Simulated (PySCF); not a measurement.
Order these species by their calculated properties.

All species are isolated and taken at one optimised geometry, non-relativistic unless stated. Electronic properties by PySCF.

The conformers computed, where there is a choice (atom-mapped SMILES and torsion angles):
- `[CH3:1][P:2]([CH3:3])(=[NH:4])[N:5]([SiH3:6])[SiH3:7]`: C1–P2–N5–Si6 -135°
- `[CH2:1]=[CH:2][C@@H:3]([CH3:4])[C:5]([CH3:6])([CH3:7])[C:8](=[O:9])[Cl:10]`: C1–C2–C3–C4 131°, C2–C3–C5–C6 64°, C3–C5–C8–O9 123°
- `[CH3:1][C:2](=[S:3])[NH:4][C:5]([CH3:6])([CH3:7])[CH3:8]`: C1–C2–N4–C5 178°, C2–N4–C5–C6 61°
- `[CH2:1]=[C:2]([CH3:3])[P@@:4](=[O:5])([OH:6])[CH2:7][CH3:8]`: C1–C2–P4–O5 4°, C2–P4–C7–C8 178°, H–O6–P4–C2 -115°
- `[CH3:1][C:2]([CH3:3])([CH3:4])[c:5]1[p:6][cH:7][cH:8][s:9]1`: C1–C2–C5–P6 -1°
- `[CH3:1][S:2][C@@H:3]1[CH2:4][C@:5]([F:6])([CH2:7][OH:8])[O:9]1`: C1–S2–C3–C4 171°, C4–C5–C7–O8 -42°, H–O8–C7–C5 -54°
- `[CH2:1]=[CH:2][N:3]([CH3:4])[N:5]([CH3:6])[SiH3:7]`: C1–C2–N3–C4 -11°, C2–N3–N5–C6 80°
- `[CH2:1]=[CH:2][C@@:3]1([Cl:4])[CH2:5][CH2:6][C@@H:7]1[CH2:8][O:9][CH3:10]`: C1–C2–C3–Cl4 101°, C6–C7–C8–O9 80°, C7–C8–O9–C10 -175°
- `[CH3:1][CH2:2][CH2:3][N:4]([CH3:5])[CH2:6][C:7]([F:8])([F:9])[F:10]`: C1–C2–C3–N4 -169°, C2–C3–N4–C5 -73°, C3–N4–C6–C7 65°, N4–C6–C7–F8 -62°
- `[CH3:1][CH2:2][CH2:3][C:4](=[S:5])[N:6]([CH3:7])[CH3:8]`: C1–C2–C3–C4 180°, C2–C3–C4–S5 92°, C3–C4–N6–C7 -2°
- `[CH2:1]=[C:2]([CH2:3][CH2:4][CH3:5])[CH2:6][CH2:7][CH3:8]`: C1–C2–C3–C4 -113°, C2–C3–C4–C5 175°, C1–C2–C6–C7 -117°, C2–C6–C7–C8 60°

The conformers of `C#CCP1CCSCC1`, `FC(F)(F)[C@@H]1CN[SiH2]N1` and `O=C1CCCC[C@H]1CCCl` aren't listed.

(1) Rank by HOMO–LUMO gap, highest first (PBE0/pcSseg-1 at GFN2-xTB geometries).
A. `C#CCP1CCSCC1`
B. `CC(=S)NC(C)(C)C`
C. `C=C[C@@H](C)C(C)(C)C(=O)Cl`
D. `P(C)(=N)(C)N([SiH3])[SiH3]`
E. `CC(C)(C)c1pccs1`
F. `FC(F)(F)[C@@H]1CN[SiH2]N1`
G. `O[P@](C(C)=C)(CC)=O`

(2) Rank by HOMO energy, highest first (PBE0/pcSseg-1 at GFN2-xTB geometries).
A. `CP(C)(N([SiH3])[SiH3])=N`
B. `O1[C@@H](C[C@]1(F)CO)SC`
C. `O=C1CCCC[C@H]1CCCl`
D. `CC(C)(C)c1pccs1`
E. `C=CN(C)N(C)[SiH3]`
F. `C=C(C)[P@@](=O)(O)CC`

(3) By how much do the two ends of that ranking differ?

(4) Rank by smallest rotational constant, highest first (GFN2-xTB).
A. `CCCN(C)CC(F)(F)F`
B. `C=C[C@@]1(Cl)CC[C@@H]1COC`
C. `CP(C)(=N)N([SiH3])[SiH3]`
D. `S([C@H]1O[C@](CO)(F)C1)C`
E. `C=CN(C)N(C)[SiH3]`
F. `C=C(C)[P@@](=O)(O)CC`

(5) Rank by dipole moment, highest first (PBE0/pcSseg-1 at GFN2-xTB geometries).
A. `CC(C)(C)c1pccs1`
B. `CP(C)(=N)N([SiH3])[SiH3]`
C. `O=[P@@](C(=C)C)(CC)O`
D. `CC(=S)NC(C)(C)C`
E. `CCCC(=S)N(C)C`
F. `C=C(CCC)CCC`
G. `C=CN(C)N(C)[SiH3]`

Answers

(1) G (7.41 eV), F (7.28 eV), A (7.01 eV), C (6.88 eV), D (6.62 eV), E (5.54 eV), B (5.14 eV).

(2) E (-5.79 eV), A (-6.40 eV), D (-6.71 eV), B (-7.01 eV), C (-7.17 eV), F (-7.80 eV).

(3) By 2.01 eV, between `C=CN(C)N(C)[SiH3]` and `C=C(C)[P@@](=O)(O)CC`.

(4) E (1.271 GHz), F (1.157 GHz), C (0.977 GHz), D (0.816 GHz), B (0.690 GHz), A (0.609 GHz).

(5) E (4.92 D), D (4.46 D), B (3.12 D), C (2.69 D), G (1.50 D), A (1.06 D), F (0.55 D).

Cost: 14 timed runs behind this (PBE0/pcSseg-1 NMR shielding; inputs of 16 to 24 atoms) took 28 s to 3 min of wall time each (median 58 s), on one thread of various Arm Neoverse and Intel Xeon processors (where recorded). Some hosts were shared with other jobs.
